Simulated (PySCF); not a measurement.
C2H4BFO2, SMILES FB1[C@@H](CO1)O. The structure is a stationary point at PBE0-D3(BJ)/def2-SVP. The structure was generated by enumeration; whether it is a known compound was not checked. Other conformers were not sampled.

Task: Give the equilibrium geometry at PBE0-D3(BJ)/def2-SVP (PySCF confirms it by a frequency run) as bond lengths and angles. (The exact figures need the calculation; the answer reports its results.)

Result: Several could match; the one computed here: 
Atoms: O1 C2 C3 O4 B5 F6 H7 H8 H9 H10. Bonds (Å): O1–C2 1.394, O1–H7 0.961, C2–C3 1.549, C2–B5 1.594, C2–H8 1.103, C3–O4 1.455, C3–H9 1.101, C3–H10 1.101, O4–B5 1.357, B5–F6 1.316. Angles (°): C2–O1–H7 109.4, O1–C2–C3 119.8, O1–C2–B5 126.1, O1–C2–H8 107.6, C3–C2–B5 79.1, C3–C2–H8 109.9, B5–C2–H8 111.5, C2–C3–O4 93.9, C2–C3–H9 113.1, C2–C3–H10 117.4, O4–C3–H9 110.8, O4–C3–H10 110.5, H9–C3–H10 110.1, C3–O4–B5 90.7, C2–B5–O4 95.9, C2–B5–F6 138.6, O4–B5–F6 125.6.
